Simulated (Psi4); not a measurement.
Relaxed torsion scan: SMILES c1cc(cc(C)c1)CC. Scanned: dihedral C1–C2–C3–C4; all other coordinates were relaxed at GFN2-xTB. Points at φ and −φ are mirror images.

Geometry of the scan point at -165° (Å):
```
21

C      2.9674    -0.5645     0.5442
C      2.1040    -0.1062    -0.6249
C      0.6796     0.2472    -0.2794
C     -0.2454     0.3651    -1.3117
C     -1.5590     0.7039    -1.0476
C     -1.9700     0.9293     0.2535
C     -1.0650     0.8190     1.3005
C     -1.5137     1.0510     2.7126
C      0.2521     0.4796     1.0199
H      3.9396    -0.8885     0.1784
H      3.1289     0.2432     1.2541
H      2.5006    -1.3998     1.0617
H      2.5699     0.7697    -1.0893
H      2.0849    -0.8942    -1.3831
H      0.0706     0.1894    -2.3306
H     -2.2664     0.7915    -1.8597
H     -2.9977     1.1924     0.4599
H     -2.1476     0.2284     3.0446
H     -2.0957     1.9683     2.7841
H     -0.6638     1.1216     3.3870
H      0.9486     0.3981     1.8404
```

Calculation: PBE-D3(BJ)/def2-SVP // GFN2-xTB in Psi4.

Scanned values (°): -165, -150, -135, -120, -105, -90, -75, -60, -45, -30, -15, 0, 15, 30, 45, 60, 75, 90, 105, 120, 135, 150, 165, 180.

Locate the minima and the barriers on this grid.

Lower than their neighbours: -90° (0.0 kJ/mol), 0° (2.2 kJ/mol), 90° (0.0 kJ/mol), 180° (2.4 kJ/mol). Higher than their neighbours: -150° (3.3 kJ/mol), -30° (3.2 kJ/mol), 30° (3.2 kJ/mol), 150° (3.3 kJ/mol). The whole profile spans 3.3 kJ/mol.
